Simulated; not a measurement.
Reactions of `[OH][GeH2][SiH](O)O`.

Program: an electronic-structure code. Geometries: PBE0-D4/def2-TZVP. ΔE: electronic, gas phase. CCSD(T)/CBS adds triple-zeta CCSD(T) − MP2 to the extrapolated MP2 energy (def2 sets, frozen cores). This one scheme is used for every species. Functionals use def2-TZVPP. B3LYP here is the variant with VWN-RPA as its local correlation; programs differ in this. For As, Ge outer-core shells are correlated without core-valence functions, which leaves a few kJ/mol of doubt a bond. Scalar relativity is left out up to krypton. One conformer a species, not always the lowest.

| reaction | CCSD(T)/CBS(def2) (kJ/mol) |
| --- | --- |
| `[OH][GeH2][SiH](O)O` + `CN[Si](F)(Cl)OC` → `CO[SiH](O)[GeH2][OH]` + `CN[Si](O)(F)Cl` | -1 |
| `[OH][GeH2][SiH](O)O` + H₂O → `[OH][GeH2][OH]` + `O[SiH2]O` | -29 |
| `[OH][GeH2][SiH](O)O` + `N[SiH](F)F` → `O[SiH](O)N[SiH](F)F` + `[OH][GeH3]` | -73 |
| `[OH][GeH2][SiH](O)O` + `[SiH3][AsH2]` → `O[SiH](O)[GeH3]` + `O[AsH][SiH3]` | 70 |
| `[OH][GeH2][SiH](O)O` + `F[SiH2]CC[SiH3]` → `[OH][GeH2][CH2][SiH3]` + `O[SiH](O)C[SiH2]F` | ? |
| `[OH][GeH2][SiH](O)O` + H₂ → `O[SiH2]O` + `[OH][GeH3]` | -9 |
| `[OH][GeH2][SiH](O)O` + `S[SiH2]Cl` → `O[SiH](O)S[SiH2]Cl` + `[OH][GeH3]` | -67 |
| `[OH][GeH2][SiH](O)O` + `O=CF` → `[OH][GeH2][F]` + `O=C[SiH](O)O` | ? |
| `[OH][GeH2][SiH](O)O` + `C[SiH](O)O` → `C[SiH](O)O[SiH](O)O` + `[OH][GeH3]` | -136 |
| `[OH][GeH2][SiH](O)O` + `COC[SiH2]O` → `O[SiH2]C[SiH](O)O` + `C[O][GeH2][OH]` | ? |

(1) Fill in the missing values. (An estimate is asked.)

Largest T1 diagnostic: 0.016, for `O=CF`.

## Answers

(1) Computed: `[OH][GeH2][SiH](O)O` + `F[SiH2]CC[SiH3]` → `[OH][GeH2][CH2][SiH3]` + `O[SiH](O)C[SiH2]F`: -82.0 kJ/mol; `[OH][GeH2][SiH](O)O` + `O=CF` → `[OH][GeH2][F]` + `O=C[SiH](O)O`: -50.0 kJ/mol; `[OH][GeH2][SiH](O)O` + `COC[SiH2]O` → `O[SiH2]C[SiH](O)O` + `C[O][GeH2][OH]`: -158.4 kJ/mol.

Wall times of runs on species here (2 to 15 atoms): PBE0-D4/def2-TZVPP single point (27 runs), 0.05 to 16 s each on 2 to 4 threads, plus one NVIDIA H100 GPU for 6 of the runs; PBE0-D4/def2-TZVP vibrational analysis (18 runs), 0.15 s to 2.7 min each on 2 to 4 threads, plus one NVIDIA H100 GPU for one of the runs. They ran on various AMD EPYC, Arm Neoverse and Intel Xeon processors (where recorded). Some hosts and some GPUs were shared, so the times are rough. The program was a development build.
